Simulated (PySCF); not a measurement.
A mixed set of molecules.

All values: wB97X-D/def2-SVPD (PySCF) at PBE0-D3(BJ)/def2-SVP geometries, gas phase, one conformer each. Core orbitals are frozen in the response; Δα² is half the sum of the squared differences of the principal polarisabilities. The calculation is non-relativistic, for selenium and bromine too.

(1) Rank by HOMO–LUMO gap, lowest first.
A. `C=N[C@@H]1CCN([SiH3])C1`
B. `FC1=C2[Se]C=CC2=CC=C1`
C. `N[SiH2][SiH2]C[SiH3]`

(2) Rank by HOMO energy, lowest first.
A. `C=N[C@@H]1CCN([SiH3])C1`
B. `N[SiH2][SiH2]C[SiH3]`
C. `c1c(c2[se]ccc2cc1)F`
D. `N#CC1=C[Se]C[C@@H](C#N)C1`

(3) Rank by polarisability anisotropy Δα, lowest first.
A. `[N:1]#[C:2][C:3]1=[CH:4][Se:5][CH2:6][C@@H:7]([C:8]#[N:9])[CH2:10]1` with C3–C4–Se5–C6 -5°, C4–Se5–C6–C7 36°, Se5–C6–C7–C8 171°, C6–C7–C10–C3 59°
B. `[CH2:1]=[N:2][C@@H:3]1[CH2:4][CH2:5][N:6]([SiH3:7])[CH2:8]1` with C1–N2–C3–C4 -125°, N2–C3–C4–C5 -110°, C3–C4–C5–N6 -30°, C4–C5–N6–Si7 -158°, C5–N6–C8–C3 -37°
C. `[NH2:1][SiH2:2][SiH2:3][CH2:4][SiH3:5]` with H–N1–Si2–Si3 -168° and 54°, N1–Si2–Si3–C4 -49°, Si2–Si3–C4–Si5 -178°
D. `Fc1ccc(Br)cc1`
E. `FC1=C2[Se]C=CC2=CC=C1`

Results:

(1) B (8.55 eV), A (9.66 eV), C (10.46 eV).

(2) B (-9.11 eV), D (-8.76 eV), A (-8.23 eV), C (-8.05 eV).

(3) C (5.60 Å³), B (5.84 Å³), D (8.59 Å³), A (9.29 Å³), E (11.83 Å³).

All values together:

```
                   SMILES    formula  μ (D)  HOMO (eV)  LUMO (eV)  α (Å³)  Δα (Å³)  electrons  α per electron (Å³)  ΔSCF removal energy (eV)
     N[SiH2][SiH2]C[SiH3]   CH11NSi3   1.97      -9.11       1.35   15.95     5.60         66                0.242                      9.27
N#CC1=C[Se]C[C@@H](C#N)C1   C7H6N2Se   4.19      -8.76      -0.14   17.34     9.29         96                0.181                         –
  C=N[C@@H]1CCN([SiH3])C1  C5H12N2Si   1.78      -8.23       1.43   15.17     5.84         70                0.217                      8.23
            Fc1ccc(Br)cc1    C6H4BrF   0.27      -8.86       0.76   13.33     8.59         84                0.159                      9.05
        Fc1cccc2cc[se]c12    C8H5FSe   1.92      -8.05       0.50   17.30    11.83         96                0.180                         –
```

Conformers: `[NH2:1][SiH2:2][SiH2:3][CH2:4][SiH3:5]` with H–N1–Si2–Si3 -168° and 54°, N1–Si2–Si3–C4 -49°, Si2–Si3–C4–Si5 -178°; `[N:1]#[C:2][C:3]1=[CH:4][Se:5][CH2:6][C@@H:7]([C:8]#[N:9])[CH2:10]1` with C3–C4–Se5–C6 -5°, C4–Se5–C6–C7 36°, Se5–C6–C7–C8 171°, C6–C7–C10–C3 59°; `[CH2:1]=[N:2][C@@H:3]1[CH2:4][CH2:5][N:6]([SiH3:7])[CH2:8]1` with C1–N2–C3–C4 -125°, N2–C3–C4–C5 -110°, C3–C4–C5–N6 -30°, C4–C5–N6–Si7 -158°, C5–N6–C8–C3 -37°.

A dash marks a removal energy that wasn't run or isn't settled.

Time and hardware: 5 timed runs behind this (TDDFT wB97X-D/def2-SVPD; inputs of 12 to 20 atoms) took 87 s to 4.2 min of wall time each (median 2.4 min), on one thread of Arm Neoverse V2 or Intel Xeon Platinum 8375C (where recorded). Some hosts were shared, so the times are rough.
